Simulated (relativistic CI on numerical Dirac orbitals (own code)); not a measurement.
# Calculated levels, Rg63+

Computed by Dirac-Coulomb-Breit CI, orbitals from a KLI potential per configuration, model QED, unscaled Slater integrals (own radial code, finite nucleus).

Configuration list (outside the closed core [Ar] 3d10): 4s²4p⁶4d¹⁰4f², 4s²4p⁶4d⁹4f³, 4s²4p⁵4d¹⁰4f³, 4s²4p⁶4d¹⁰4f5s, 4s²4p⁶4d¹⁰4f5p, 4s²4p⁶4d¹⁰5s², 4s4p⁶4d¹⁰4f³, 4s²4p⁶4d⁹4f²5s, 4s²4p⁶4d¹⁰5s5p, 4s²4p⁶4d¹⁰4f5d, 4s²4p⁶4d⁹4f5s², 4s²4p⁶4d⁹4f²5p, 4s²4p⁶4d¹⁰5s5d, 4s²4p⁶4d¹⁰5p², 4s²4p⁶4d¹⁰4f5f, 4s²4p⁶4d⁹4f5s5p. Levels of other configurations are missing.

```tsv
No.	Configuration	Term	J	E (Ry)	%	Next component (%)	Landé g	jj configuration (%)
41	4s²4p⁶4d⁹4f³	³H°	4	32.1532	27	22 ¹G°	1.006	4d5/2^5 4f5/2^2 4f7/2 (97)
42	4s²4p⁶4d⁹4f³	³M°	9	32.1597	35	22 ¹M°	1.047	4d5/2^5 4f5/2^2 4f7/2 (98)
43	4s²4p⁶4d⁹4f³	³H°	6	32.1970	30	28 ³K°	1.026	4d5/2^5 4f5/2^2 4f7/2 (99)
44	4s²4p⁶4d⁹4f³	⁵G°	5	32.2055	30	19 ³H°	1.133	4d5/2^5 4f5/2^2 4f7/2 (96)
45	4s²4p⁶4d⁹4f³	³F°	2	32.2614	27	14 ⁵S°	1.186	4d5/2^5 4f5/2^2 4f7/2 (98)
46	4s²4p⁶4d⁹4f³	³M°	10	32.2947	38	29 ³N°	1.046	4d5/2^5 4f5/2^2 4f7/2 (99)
47	4s²4p⁶4d⁹4f³	³L°	7	32.2976	33	32 ³I°	1.031	4d5/2^5 4f5/2^2 4f7/2 (99)
48	4s²4p⁶4d⁹4f³	³H°	5	32.3144	27	25 ³I°	1.035	4d5/2^5 4f5/2^2 4f7/2 (97)
49	4s²4p⁶4d⁹4f³	³F°	4	32.3299	26	23 ⁵D°	1.219	4d5/2^5 4f5/2^2 4f7/2 (97)
50	4s²4p⁶4d⁹4f³	⁵G°	2	32.3686	29	27 ³F°	0.788	4d5/2^5 4f5/2^2 4f7/2 (94)
51	4s²4p⁶4d⁹4f³	³I°	6	32.4089	31	26 ³H°	1.045	4d5/2^5 4f5/2^2 4f7/2 (97)
52	4s²4p⁶4d⁹4f³	³I°	7	32.4349	40	32 ³K°	1.092	4d5/2^5 4f5/2^2 4f7/2 (96)
53	4s²4p⁶4d⁹4f³	³P°	0	32.4466	46	36 ⁵D°		4d5/2^5 4f5/2^2 4f7/2 (95)
54	4s²4p⁶4d⁹4f³	³D°	1	32.4533	32	31 ⁵D°	1.053	4d5/2^5 4f5/2^2 4f7/2 (98)
55	4s²4p⁶4d⁹4f³	³L°	8	32.4969	35	35 ³K°	1.065	4d5/2^5 4f5/2^2 4f7/2 (98)
56	4s²4p⁶4d⁹4f³	¹I°	6	32.4989	26	21 ³K°	1.034	4d5/2^5 4f5/2^2 4f7/2 (98)
57	4s²4p⁶4d⁹4f³	³H°	4	32.5356	29	27 ³F°	1.058	4d5/2^5 4f5/2^2 4f7/2 (99)
58	4s²4p⁶4d⁹4f³	³G°	3	32.6019	22	19 ³D°	1.064	4d5/2^5 4f5/2^2 4f7/2 (98)
59	4s²4p⁶4d⁹4f³	³D°	2	32.6754	31	20 ¹D°	1.166	4d5/2^5 4f5/2^2 4f7/2 (98)
60	4s²4p⁶4d⁹4f³	³I°	6	32.7001	24	22 ¹I°	1.058	4d5/2^5 4f5/2^2 4f7/2 (97)
61	4s²4p⁶4d⁹4f³	³H°	5	32.7715	30	21 ³I°	1.005	4d5/2^5 4f5/2^2 4f7/2 (96)
62	4s²4p⁶4d⁹4f³	³F°	2	32.8327	40	19 ³D°	0.832	4d5/2^5 4f5/2^2 4f7/2 (99)
63	4s²4p⁶4d⁹4f³	¹L°	8	32.8716	34	23 ³K°	1.032	4d5/2^5 4f5/2^2 4f7/2 (97)
64	4s²4p⁶4d⁹4f³	³D°	1	32.9257	48	23 ⁵D°	1.037	4d5/2^5 4f5/2^2 4f7/2 (99)
65	4s²4p⁶4d⁹4f³	³G°	3	32.9797	38	15 ¹F°	0.992	4d5/2^5 4f5/2^2 4f7/2 (97)
66	4s²4p⁶4d⁹4f³	³S°	1	33.0173	26	19 ⁵D°	1.504	4d5/2^5 4f5/2^2 4f7/2 (95)
67	4s²4p⁶4d⁹4f³	³H°	4	33.0287	29	21 ³G°	1.011	4d5/2^5 4f5/2^2 4f7/2 (97)
68	4s²4p⁶4d⁹4f³	⁵I°	6	33.0379	37	28 ³I°	1.066	4d5/2^5 4f5/2^2 4f7/2 (98)
69	4s²4p⁶4d⁹4f³	⁵D°	0	33.0822	57	26 ³P°		4d5/2^5 4f5/2^2 4f7/2 (98)
70	4s²4p⁶4d⁹4f³	⁵F°	4	33.1460	20	18 ⁵G°	1.135	4d5/2^5 4f5/2^2 4f7/2 (96)
71	4s²4p⁶4d⁹4f³	³G°	5	33.1984	30	17 ⁵H°	1.069	4d5/2^5 4f5/2^2 4f7/2 (98)
72	4s²4p⁶4d⁹4f³	³L°	9	33.2668	35	25 ¹M°	1.039	4d5/2^5 4f5/2^2 4f7/2 (95)
73	4s²4p⁶4d⁹4f³	¹K°	7	33.2900	26	26 ³K°	1.017	4d5/2^5 4f5/2^2 4f7/2 (96)
74	4s²4p⁶4d⁹4f³	³H°	6	33.3551	32	25 ³I°	1.075	4d5/2^5 4f5/2^2 4f7/2 (96)
75	4s²4p⁶4d⁹4f³	³D°	3	33.3971	20	18 ³G°	1.161	4d5/2^5 4f5/2^2 4f7/2 (95)
76	4s²4p⁶4d⁹4f³	³I°	7	33.4024	30	26 ³K°	1.053	4d5/2^5 4f5/2^2 4f7/2 (95)
77	4s²4p⁶4d⁹4f³	³I°	5	33.4171	26	24 ³G°	1.045	4d5/2^5 4f5/2^2 4f7/2 (98)
78	4s²4p⁶4d⁹4f³	⁵P°	1	33.4318	27	26 ³D°	1.080	4d5/2^5 4f5/2^2 4f7/2 (97)
79	4s²4p⁶4d⁹4f³	³F°	2	33.4615	24	19 ³D°	1.110	4d5/2^5 4f5/2^2 4f7/2 (96)
80	4s²4p⁶4d⁹4f³	³G°	4	33.4638	28	22 ⁵G°	1.024	4d5/2^5 4f5/2^2 4f7/2 (98)
81	4s²4p⁶4d⁹4f³	⁵D°	2	33.5331	30	22 ³P°	1.266	4d5/2^5 4f5/2^2 4f7/2 (95)
82	4s²4p⁶4d⁹4f³	³G°	3	33.5373	22	18 ⁵D°	1.113	4d5/2^5 4f5/2^2 4f7/2 (97)
83	4s²4p⁶4d⁹4f³	³K°	8	33.5911	34	26 ³L°	1.045	4d5/2^5 4f5/2^2 4f7/2 (97)
84	4s²4p⁶4d⁹4f³	³D°	1	33.6860	34	17 ⁵F°	0.950	4d5/2^5 4f5/2^2 4f7/2 (96)
85	4s²4p⁶4d⁹4f³	³G°	5	33.6901	23	21 ³H°	1.091	4d5/2^5 4f5/2^2 4f7/2 (96)
```

Energies count from the lowest computed level; ° marks odd parity. Filled j subshells are mostly left out of the jj labels.

The mean weight of the leading LS term, summed over parents, in these 45 levels is 31 %, and that of the leading jj configuration (from the same eigenvectors) 97 %, so jj coupling describes them better and the LS labels are nominal.

At this charge energies of transitions that change n are usually good to better than 1 %, and those within a shell (Δn = 0) to a few per cent.

LS names give the leading component of a level, which can be under half, so a name can repeat, a term be missing and a line seem to break the LS rules.

Time and hardware: the run behind this took 3 s on one thread (processor not recorded).
